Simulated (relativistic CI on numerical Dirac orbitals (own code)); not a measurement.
## Ds XCIX: computed level list

Computed by Dirac-Coulomb-Breit CI, KLI orbitals optimised for each configuration, model QED (radiative potential, 1s self-energy scaled to tabulated hydrogen-like ionisation energies), unscaled Slater integrals (own radial code, finite nucleus).

Configuration list (outside the closed core [Ne]): 3s2, 3s.3p, 3p2, 3s.3d, 3d2, 3p.3d, 3p.4s, 3s.4s, 3d.4s, 3s.4p, 3s.4d, 3s.4f, 3s.5s, 3s.5p, 4s2, 3s.5d. Levels of other configurations are missing.

```
No.  Configuration  Term  J   E (Ry)    %  Landé g  jj configuration (%)
  1            3s2    1S  0    0.000   99                    closed (99)
  2          3s.3p   3P°  0   19.565  100                 3s 3p1/2 (100)
  3          3s.3p   3P°  1   21.664   68    1.289        3s 3p1/2 (100)
  4            3p2    3P  0   46.363   67                   3p1/2^2 (99)
  5          3s.3p   3P°  2  222.250  100    1.462        3s 3p3/2 (100)
  6          3s.3p   1P°  1  226.776   68    1.130        3s 3p3/2 (100)
  7            3p2    1D  2  245.760   42    1.099      3p1/2 3p3/2 (62)
  8            3p2    3P  1  246.945   98    1.447      3p1/2 3p3/2 (98)
  9          3s.3d    3D  1  248.130   98    0.492         3s 3d3/2 (98)
 10          3s.3d    3D  2  251.037   43    1.098         3s 3d3/2 (62)
 11          3p.3d   3F°  2  268.806   75    0.727     3p1/2 3d3/2 (100)
 12          3p.3d   3D°  1  273.762   50    0.802     3p1/2 3d3/2 (100)
 13          3s.3d    3D  3  285.559  100    1.299        3s 3d5/2 (100)
 14          3s.3d    1D  2  287.655   64    1.033         3s 3d5/2 (99)
 15          3p.3d   3P°  2  309.044   48    1.260     3p1/2 3d5/2 (100)
 16          3p.3d   3F°  3  309.535   46    1.077     3p1/2 3d5/2 (100)
 17            3p2    3P  2  450.433   66    1.297         3p3/2^2 (100)
 18            3p2    1S  0  452.917   67                  3p3/2^2 (100)
 19          3p.3d   3D°  2  473.567   53    1.026     3p3/2 3d3/2 (100)
 20          3p.3d   3F°  3  474.661   52    1.039     3p3/2 3d3/2 (100)
 21          3p.3d   3P°  1  474.804   55    1.045     3p3/2 3d3/2 (100)
 22          3p.3d   3P°  0  474.859  100              3p3/2 3d3/2 (100)
 23            3d2    3F  2  498.088   69    0.758         3d3/2^2 (100)
 24            3d2    3P  0  501.562   63                  3d3/2^2 (100)
 25          3p.3d   3F°  4  509.693  100    1.218     3p3/2 3d5/2 (100)
 26          3p.3d   1D°  2  511.079   45    1.188     3p3/2 3d5/2 (100)
 27          3p.3d   3D°  3  513.124   69    1.199     3p3/2 3d5/2 (100)
 28          3p.3d   1P°  1  514.743   61    1.060     3p3/2 3d5/2 (100)
 29            3d2    3F  3  535.089  100    1.051     3d3/2 3d5/2 (100)
 30            3d2    3P  2  536.478   50    1.139     3d3/2 3d5/2 (100)
 31            3d2    1G  4  536.763   78    1.023     3d3/2 3d5/2 (100)
 32            3d2    3P  1  537.328  100    1.471     3d3/2 3d5/2 (100)
 33            3d2    3F  4  573.097   78    1.163         3d5/2^2 (100)
 34            3d2    1D  2  574.469   48    1.173         3d5/2^2 (100)
 35            3d2    1S  0  577.768   63                  3d5/2^2 (100)
 36          3s.4s    3S  1  658.547  100    1.963           3s 4s (100)
 37          3s.4s    1S  0  660.754  100                    3s 4s (100)
 38          3s.4p   3P°  0  668.583  100                 3s 4p1/2 (100)
 39          3s.4p   3P°  1  668.699   67    1.295        3s 4p1/2 (100)
 40          3p.4s   3P°  0  681.551  100                 3p1/2 4s (100)
 41          3p.4s   3P°  1  681.717   67    1.295        3p1/2 4s (100)
 42          3s.4p   3P°  2  750.524  100    1.474        3s 4p3/2 (100)
 43          3s.4p   1P°  1  751.145   67    1.155        3s 4p3/2 (100)
 44          3s.4d    3D  1  759.994  100    0.488        3s 4d3/2 (100)
 45          3s.4d    3D  2  760.053   61    1.075        3s 4d3/2 (100)
```

Energies count from the lowest computed level; ° marks odd parity. Filled j subshells are mostly left out of the jj labels.

The mean weight of the leading LS term, summed over parents, in these 45 levels is 74 %, and that of the leading jj configuration (from the same eigenvectors) 98 %, so jj coupling describes them better and the LS labels are nominal.

At this charge energies of transitions that change n are usually good to better than 1 %, and those within a shell (Δn = 0) to a few per cent.

LS names give the leading component of a level, which can be under half, so a name can repeat, a term be missing and a line seem to break the LS rules.

Run time: the run behind this needed 0.62 s on one thread (processor not recorded).
